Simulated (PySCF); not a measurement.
C4H9O2Si, charge +1, singlet, at a GFN2-xTB geometry (a state made from the parent by changing its charge); MP2/STO-3G (PySCF).

This input is right and runs as meant.

Here is a job for PySCF.
```python
from pyscf import gto, scf, mp

mol = gto.Mole()
mol.atom = '''
    C    -2.792680   -0.693663    0.054661
    C    -1.545599   -1.155601    0.140065
    Si   -0.018499   -0.110207    0.014905
    O     1.476382   -0.573484    0.106171
    C     2.341819   -1.682954    0.282629
    O    -0.295175    1.409012   -0.206714
    C     0.301709    2.684898   -0.382642
    H    -3.018027    0.348966   -0.097010
    H    -3.637019   -1.359571    0.137061
    H    -1.387579   -2.218434    0.294294
    H     2.177105   -2.136616    1.258993
    H     3.361968   -1.305627    0.220860
    H     2.175388   -2.420384   -0.501308
    H     1.383756    2.635588   -0.285174
    H     0.033358    3.047479   -1.374514
    H    -0.111104    3.351189    0.374191
'''
mol.basis = 'sto-3g'
mol.charge = 1
mol.spin = 0
mol.verbose = 3
mol.build()

mf = scf.RHF(mol)
mf.kernel()

pt = mp.MP2(mf)
pt.kernel()
print('E(MP2) = %.10f' % pt.e_tot)
mf.analyze()
```

It converges to -588.32373 Eh.

Edit:
```diff
 mf = scf.RHF(mol)
-mf.kernel()
+mf.kernel
+print('E =', mf.e_tot)
 print('E(MP2) = %.10f' % pt.e_tot)
-mf.analyze()
```

**Question.** Predict the outcome of the edited job.

**Answer.** mf.kernel was named but not called. The script prints E = 0, as no SCF has run by then; the correlated step runs the SCF itself and ends at -588.32373 Eh, so the printed SCF energy alone is wrong.

Edit:
```diff
 mol.spin = 0
+mol.max_memory = 4
 mol.build()
```

**Question.** Predict the outcome of the edited job.

**Answer.** max_memory was typed in GB, but PySCF reads MB. The program accepts it and gives the same energy as the correct input, -588.32373 Eh, so here the slip does no harm.

Edit:
```diff
 mol.basis = 'sto-3g'
-mol.charge = 1
+mol.charge = 2
 mol.spin = 0
```

**Question.** What happens when this is run?

**Answer.** The charge was typed as 2. The run stops with an error: `RuntimeError: Electron number 61 and spin 0 are not consistent`.

Edit:
```diff
 mf = scf.RHF(mol)
+mf.max_cycle = 2
 mf.kernel()
```

**Question.** What does the program do after this edit?

**Answer.** The correlated step ran on an unconverged SCF. The run doesn't converge: `SCF not converged.`.
